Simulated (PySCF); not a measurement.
Record of a relaxation.

PtCpBr(PH3), C5H8BrPPt (singlet state).
Bonds: Pt1–C2, Pt1–C3, Pt1–C4, Pt1–C5, Pt1–C6, Pt1–Br12, Pt1–P13, C2–C3, C2–C6, C3–C4, C4–C5, C5–C6. Hydrogens: H7 on C2; H8 on C3; H9 on C4; H10 on C5; H11 on C6; H14, H15, H16 on P13.

Method: PySCF 2.14.0, PBE0-D3(BJ)/def2-SVP geometry optimisation, gas phase, def2 core potentials past Kr; density fitting, grid level 1; the optimiser is geomeTRIC in internal coordinates, started from a GFN2-xTB structure with every atom displaced at random (about 0.03 Å). 13 of its 15 geometries are shown. The frame can shift and turn from step to step; on so coarse a grid that alone can change the energy by a few meV, and forces under 0.02 eV/Å are noise.

Step 0: E = -87865.0467 eV, largest atomic force 7.523 eV/Å
```
atom  x, y, z in Å  |  force x, y, z in eV/Å
Pt1     0.328   -0.224   -0.670   -2.144   0.540  -1.097
C2     -0.721   -0.392    1.313    1.522   1.545  -0.139
C3     -0.326    0.992    1.439    6.295  -0.987  -0.192
C4      1.203    1.026    1.323   -7.181  -2.204   0.395
C5      1.541   -0.364    1.074    1.811   1.167   0.970
C6      0.432   -1.193    1.273   -0.358  -2.292   0.543
H7     -1.681   -0.720    1.529   -2.111  -0.867   0.139
H8     -0.865    1.846    1.675   -1.529   1.641   0.245
H9      1.750    1.887    1.486    1.603   1.792  -0.040
H10     2.580   -0.652    1.151    0.288  -0.513  -0.431
H11     0.440   -2.293    1.377    0.068   0.535  -0.206
Br12    2.017    0.139   -2.313    0.693   0.030  -0.830
P13    -1.375   -0.015   -2.298    4.510  -1.052   2.443
H14    -0.959    0.337   -3.523    0.660   0.645  -1.800
H15    -2.417    0.741   -2.161   -2.862   2.255   0.577
H16    -1.984   -1.149   -2.609   -1.265  -2.236  -0.577
```

Step 1: E = -87866.3765 eV, largest atomic force 1.097 eV/Å
```
atom  x, y, z in Å  |  force x, y, z in eV/Å
Pt1     0.305   -0.229   -0.690   -0.674   0.267  -0.824
C2     -0.710   -0.368    1.326   -0.632  -0.198  -0.083
C3     -0.277    1.010    1.470    0.975   0.175   0.457
C4      1.098    1.006    1.334   -0.557   0.577   0.632
C5      1.546   -0.362    1.090    0.527   0.049   0.657
C6      0.426   -1.225    1.276    0.133   0.094   0.195
H7     -1.731   -0.703    1.526    0.020  -0.058  -0.242
H8     -0.846    1.911    1.704   -0.294  -0.246  -0.208
H9      1.675    1.920    1.472    0.406  -0.187  -0.356
H10     2.598   -0.654    1.116   -0.125  -0.090  -0.271
H11     0.430   -2.311    1.348   -0.010  -0.015  -0.111
Br12    2.048    0.112   -2.415   -0.148  -0.090   0.058
P13    -1.312   -0.047   -2.265    0.540  -0.446   0.034
H14    -0.870    0.366   -3.549   -0.102   0.049   0.070
H15    -2.438    0.794   -2.061    0.034  -0.003   0.011
H16    -1.975   -1.254   -2.616   -0.093   0.124  -0.017
```

Step 2: E = -87866.4906 eV, largest atomic force 0.658 eV/Å
```
atom  x, y, z in Å  |  force x, y, z in eV/Å
Pt1     0.291   -0.226   -0.692   -0.298   0.102  -0.352
C2     -0.731   -0.361    1.313    0.124   0.079  -0.060
C3     -0.259    1.014    1.485   -0.252   0.445   0.415
C4      1.104    1.031    1.359    0.084   0.049   0.400
C5      1.547   -0.345    1.119    0.095  -0.072   0.474
C6      0.419   -1.208    1.290    0.236   0.124   0.047
H7     -1.761   -0.698    1.468    0.159   0.067  -0.121
H8     -0.855    1.905    1.692   -0.194  -0.180  -0.192
H9      1.716    1.932    1.449    0.100  -0.241  -0.223
H10     2.593   -0.650    1.112   -0.051  -0.088  -0.175
H11     0.426   -2.294    1.345    0.018  -0.060  -0.101
Br12    2.020    0.091   -2.425   -0.051  -0.085   0.014
P13    -1.289   -0.078   -2.254   -0.017  -0.211  -0.240
H14    -0.862    0.346   -3.542   -0.083   0.015   0.105
H15    -2.411    0.777   -2.038    0.124  -0.091  -0.032
H16    -1.982   -1.270   -2.616    0.004   0.146   0.042
```

Step 4: E = -87866.5743 eV, largest atomic force 0.191 eV/Å
```
atom  x, y, z in Å  |  force x, y, z in eV/Å
Pt1     0.277   -0.234   -0.686   -0.022  -0.029  -0.078
C2     -0.722   -0.295    1.310    0.045   0.037  -0.006
C3     -0.249    1.078    1.520   -0.160  -0.008   0.004
C4      1.119    1.071    1.420    0.116  -0.143   0.050
C5      1.545   -0.315    1.191   -0.030  -0.037   0.045
C6      0.415   -1.164    1.324    0.037   0.097  -0.061
H7     -1.758   -0.623    1.405   -0.006   0.038   0.052
H8     -0.900    1.943    1.640    0.039   0.048  -0.049
H9      1.794    1.926    1.422   -0.068   0.028   0.016
H10     2.579   -0.650    1.129    0.031   0.030  -0.021
H11     0.412   -2.253    1.344   -0.007   0.014  -0.024
Br12    1.998   -0.018   -2.434   -0.005  -0.084   0.009
P13    -1.279   -0.153   -2.272   -0.095   0.079   0.029
H14    -0.874    0.266   -3.563    0.027  -0.018   0.010
H15    -2.390    0.713   -2.069    0.045  -0.042  -0.013
H16    -2.001   -1.327   -2.615    0.052  -0.009   0.036
```

Step 5: E = -87866.5789 eV, largest atomic force 0.155 eV/Å
```
atom  x, y, z in Å  |  force x, y, z in eV/Å
Pt1     0.272   -0.247   -0.684   -0.020   0.006  -0.075
C2     -0.725   -0.256    1.312   -0.010  -0.055  -0.066
C3     -0.240    1.111    1.504   -0.033   0.038   0.029
C4      1.130    1.086    1.424   -0.003  -0.062  -0.034
C5      1.540   -0.304    1.207    0.148  -0.009  -0.022
C6      0.403   -1.137    1.337   -0.075  -0.043  -0.002
H7     -1.765   -0.566    1.413   -0.033  -0.003   0.038
H8     -0.885    1.984    1.589    0.029   0.092  -0.007
H9      1.810    1.934    1.415   -0.005   0.078   0.023
H10     2.572   -0.647    1.141   -0.017   0.018   0.005
H11     0.386   -2.225    1.359   -0.005   0.003   0.006
Br12    2.000   -0.105   -2.432   -0.047  -0.069   0.039
P13    -1.281   -0.184   -2.274    0.079   0.068   0.115
H14    -0.869    0.209   -3.569    0.026  -0.028  -0.040
H15    -2.389    0.682   -2.094   -0.041   0.025   0.011
H16    -1.994   -1.369   -2.581    0.006  -0.060  -0.020
```

Step 6: E = -87866.5785 eV, largest atomic force 0.214 eV/Å
```
atom  x, y, z in Å  |  force x, y, z in eV/Å
Pt1     0.265   -0.269   -0.680   -0.043   0.046  -0.003
C2     -0.731   -0.199    1.313   -0.053  -0.085  -0.082
C3     -0.224    1.163    1.475    0.067   0.040   0.038
C4      1.147    1.110    1.415   -0.097   0.025  -0.094
C5      1.533   -0.288    1.224    0.199   0.001  -0.078
C6      0.382   -1.099    1.359   -0.113  -0.075   0.060
H7     -1.776   -0.483    1.427   -0.028  -0.033   0.013
H8     -0.848    2.053    1.522    0.015   0.067   0.024
H9      1.833    1.953    1.391    0.042   0.049   0.018
H10     2.562   -0.644    1.160   -0.031  -0.019   0.025
H11     0.346   -2.186    1.393   -0.001   0.004   0.035
Br12    1.993   -0.239   -2.423   -0.026   0.002   0.012
P13    -1.284   -0.231   -2.272    0.174   0.030   0.114
H14    -0.858    0.114   -3.577    0.008  -0.035  -0.047
H15    -2.389    0.641   -2.128   -0.083   0.052   0.016
H16    -1.987   -1.430   -2.535   -0.029  -0.067  -0.052
```

Step 7: E = -87866.5811 eV, largest atomic force 0.107 eV/Å
```
atom  x, y, z in Å  |  force x, y, z in eV/Å
Pt1     0.263   -0.272   -0.678   -0.036   0.044   0.031
C2     -0.734   -0.190    1.314   -0.016  -0.024  -0.046
C3     -0.220    1.172    1.470    0.060   0.011   0.021
C4      1.150    1.113    1.405   -0.061   0.049  -0.063
C5      1.534   -0.287    1.222    0.070   0.011  -0.050
C6      0.378   -1.092    1.365   -0.053  -0.059   0.041
H7     -1.779   -0.474    1.433   -0.004  -0.021   0.003
H8     -0.836    2.069    1.518    0.007   0.022   0.011
H9      1.836    1.958    1.380    0.031   0.009   0.006
H10     2.562   -0.646    1.161   -0.023  -0.024   0.018
H11     0.339   -2.179    1.410   -0.003   0.000   0.025
Br12    1.989   -0.255   -2.422   -0.010   0.011   0.003
P13    -1.283   -0.239   -2.270    0.098  -0.003   0.044
H14    -0.855    0.093   -3.578   -0.001  -0.020  -0.019
H15    -2.391    0.635   -2.133   -0.042   0.022   0.006
H16    -1.986   -1.442   -2.530   -0.017  -0.027  -0.030
```

Step 8: E = -87866.5825 eV, largest atomic force 0.076 eV/Å
```
atom  x, y, z in Å  |  force x, y, z in eV/Å
Pt1     0.258   -0.275   -0.675   -0.012   0.030   0.069
C2     -0.736   -0.176    1.316   -0.002   0.037   0.011
C3     -0.214    1.188    1.463   -0.012  -0.016  -0.011
C4      1.155    1.122    1.388    0.019   0.015  -0.020
C5      1.533   -0.283    1.219   -0.022  -0.006  -0.022
C6      0.372   -1.082    1.377    0.021   0.002   0.006
H7     -1.782   -0.457    1.443    0.008   0.006  -0.004
H8     -0.819    2.093    1.511   -0.006  -0.019  -0.003
H9      1.845    1.964    1.359    0.007  -0.028  -0.005
H10     2.557   -0.651    1.163    0.003  -0.017   0.008
H11     0.328   -2.168    1.437   -0.004   0.005   0.009
Br12    1.980   -0.274   -2.420    0.015   0.021  -0.004
P13    -1.283   -0.254   -2.267   -0.024  -0.030  -0.044
H14    -0.850    0.057   -3.580   -0.005   0.003   0.011
H15    -2.395    0.622   -2.144    0.012  -0.015  -0.006
H16    -1.985   -1.460   -2.524    0.003   0.014   0.005
```

Step 9: E = -87866.5830 eV, largest atomic force 0.062 eV/Å
```
atom  x, y, z in Å  |  force x, y, z in eV/Å
Pt1     0.256   -0.275   -0.672   -0.018   0.023   0.044
C2     -0.737   -0.167    1.319    0.026   0.042   0.027
C3     -0.210    1.196    1.458    0.017  -0.015  -0.019
C4      1.158    1.126    1.379    0.002   0.005  -0.005
C5      1.533   -0.281    1.218   -0.059  -0.002  -0.005
C6      0.369   -1.075    1.384    0.027  -0.010  -0.008
H7     -1.783   -0.447    1.450    0.008   0.014  -0.006
H8     -0.812    2.103    1.504   -0.007  -0.020  -0.007
H9      1.853    1.965    1.345   -0.001  -0.023  -0.009
H10     2.555   -0.655    1.165    0.002  -0.007   0.004
H11     0.322   -2.161    1.453   -0.006  -0.001   0.002
Br12    1.979   -0.281   -2.417    0.013   0.023  -0.001
P13    -1.284   -0.263   -2.267   -0.031  -0.036  -0.040
H14    -0.849    0.039   -3.581   -0.002   0.009   0.015
H15    -2.397    0.613   -2.152    0.021  -0.019  -0.006
H16    -1.986   -1.471   -2.520    0.007   0.018   0.014
```

Step 10: E = -87866.5836 eV, largest atomic force 0.057 eV/Å
```
atom  x, y, z in Å  |  force x, y, z in eV/Å
Pt1     0.250   -0.275   -0.664   -0.015   0.009  -0.005
C2     -0.738   -0.144    1.327    0.023   0.013   0.040
C3     -0.201    1.216    1.444   -0.007  -0.002  -0.016
C4      1.166    1.135    1.357    0.039  -0.034   0.018
C5      1.530   -0.278    1.217   -0.047  -0.019   0.026
C6      0.361   -1.061    1.401    0.024   0.007  -0.019
H7     -1.784   -0.417    1.466   -0.003   0.025  -0.010
H8     -0.796    2.127    1.484   -0.008  -0.012  -0.012
H9      1.870    1.965    1.311   -0.009  -0.003  -0.017
H10     2.548   -0.664    1.168    0.007   0.013  -0.007
H11     0.307   -2.145    1.487   -0.008   0.000  -0.007
Br12    1.974   -0.291   -2.411    0.009   0.024   0.005
P13    -1.286   -0.287   -2.264   -0.036  -0.033  -0.024
H14    -0.846   -0.003   -3.581    0.003   0.013   0.010
H15    -2.404    0.587   -2.169    0.020  -0.012  -0.002
H16    -1.985   -1.499   -2.505    0.009   0.011   0.018
```

Step 12: E = -87866.5840 eV, largest atomic force 0.057 eV/Å
```
atom  x, y, z in Å  |  force x, y, z in eV/Å
Pt1     0.242   -0.271   -0.656   -0.001   0.001  -0.057
C2     -0.737   -0.116    1.340    0.009  -0.022   0.009
C3     -0.184    1.238    1.428   -0.011   0.006   0.009
C4      1.182    1.138    1.333    0.024  -0.032   0.013
C5      1.527   -0.281    1.215    0.003  -0.025   0.040
C6      0.350   -1.046    1.416   -0.011   0.007   0.000
H7     -1.786   -0.371    1.485   -0.009   0.011  -0.005
H8     -0.774    2.153    1.454    0.010   0.013  -0.006
H9      1.898    1.955    1.264   -0.010   0.021  -0.012
H10     2.540   -0.679    1.166    0.002   0.014  -0.012
H11     0.282   -2.128    1.516   -0.003  -0.001  -0.004
Br12    1.968   -0.285   -2.402   -0.004   0.011   0.005
P13    -1.293   -0.314   -2.258    0.007  -0.003   0.027
H14    -0.849   -0.045   -3.576    0.002  -0.002  -0.006
H15    -2.416    0.552   -2.182   -0.009   0.008   0.004
H16    -1.983   -1.535   -2.477    0.000  -0.008  -0.003
```

Step 13: E = -87866.5842 eV, largest atomic force 0.041 eV/Å
```
atom  x, y, z in Å  |  force x, y, z in eV/Å
Pt1     0.240   -0.268   -0.656    0.008   0.004  -0.040
C2     -0.735   -0.113    1.342    0.001  -0.008  -0.005
C3     -0.179    1.239    1.428   -0.005  -0.002   0.011
C4      1.187    1.134    1.331    0.001  -0.014   0.004
C5      1.527   -0.286    1.215    0.013  -0.016   0.026
C6      0.348   -1.047    1.416   -0.012   0.004   0.007
H7     -1.787   -0.363    1.486   -0.004   0.001  -0.002
H8     -0.766    2.156    1.452    0.013   0.013  -0.003
H9      1.905    1.951    1.257   -0.005   0.012  -0.006
H10     2.540   -0.685    1.163   -0.001   0.003  -0.008
H11     0.276   -2.129    1.514    0.000   0.000  -0.001
Br12    1.965   -0.277   -2.402   -0.004   0.005   0.002
P13    -1.297   -0.315   -2.255    0.011   0.004   0.025
H14    -0.854   -0.045   -3.574   -0.001  -0.005  -0.006
H15    -2.420    0.550   -2.178   -0.011   0.007   0.003
H16    -1.984   -1.537   -2.472   -0.003  -0.007  -0.008
```

Step 14: E = -87866.5843 eV, largest atomic force 0.021 eV/Å
```
atom  x, y, z in Å  |  force x, y, z in eV/Å
Pt1     0.238   -0.265   -0.658    0.015   0.005  -0.010
C2     -0.734   -0.111    1.343   -0.007   0.009  -0.013
C3     -0.172    1.239    1.429   -0.017  -0.009   0.009
C4      1.194    1.128    1.331    0.004   0.006  -0.003
C5      1.528   -0.293    1.215    0.007  -0.002   0.007
C6      0.346   -1.050    1.415   -0.005  -0.001   0.007
H7     -1.787   -0.355    1.486    0.002  -0.006   0.002
H8     -0.754    2.159    1.452    0.010   0.006  -0.001
H9      1.912    1.943    1.253    0.002  -0.001   0.000
H10     2.539   -0.694    1.159   -0.003  -0.008  -0.002
H11     0.269   -2.131    1.510    0.001   0.000   0.002
Br12    1.961   -0.270   -2.405   -0.002   0.000  -0.003
P13    -1.301   -0.311   -2.252    0.003   0.004   0.012
H14    -0.862   -0.041   -3.571   -0.002  -0.003  -0.002
H15    -2.425    0.552   -2.171   -0.005   0.002   0.001
H16    -1.987   -1.535   -2.468   -0.003  -0.001  -0.006
```

Question: Summarise the path.

Answer: The energy falls by 148.36 kJ/mol from step 0 to step 14; nine tenths of that is first reached at step 2. It rises by more than 0.2 meV at step 6. The largest force goes from 7.523 to 0.021 eV/Å. Among the bonds C3–C4 changes most, from 1.533 to 1.374 Å; the atoms move by 0.118 Å rms after alignment.

Question: Follow the three bonds and two angles with the largest change from start to end.

Answer: 
```csv
step,E above end (kJ/mol),largest force (eV/Å),C3–C4 (Å),Pt1–P13 (Å),Pt1–C5 (Å),Pt1–C4–H9 (°),Pt1–C3–H8 (°)
0,148.36,7.523,1.533,2.364,2.129,136.5,136.2
1,20.06,1.097,1.382,2.264,2.174,133.2,134.4
2,9.05,0.658,1.368,2.227,2.207,130.8,132.3
3,2.16,0.475,1.372,2.206,2.255,126.7,128.8
4,0.96,0.191,1.371,2.223,2.267,126.3,127.6
5,0.52,0.155,1.372,2.224,2.277,126.2,126.6
6,0.56,0.214,1.373,2.222,2.288,126.4,125.9
7,0.31,0.107,1.373,2.219,2.286,126.7,126.3
8,0.17,0.076,1.372,2.216,2.283,127.0,126.7
9,0.13,0.062,1.373,2.217,2.281,127.0,126.8
10,0.07,0.057,1.372,2.219,2.275,126.9,126.8
11,0.04,0.053,1.373,2.220,2.271,126.7,126.7
12,0.03,0.057,1.373,2.219,2.270,126.4,126.4
13,0.02,0.041,1.374,2.218,2.271,126.2,126.2
14,0.00,0.021,1.374,2.217,2.274,125.9,126.1
```

What follows is the cost of the whole optimisation. The run took 6.0 min on one thread, Arm Neoverse V2 (aarch64), on a shared host, and the process peaked at 0.92 GiB of memory.
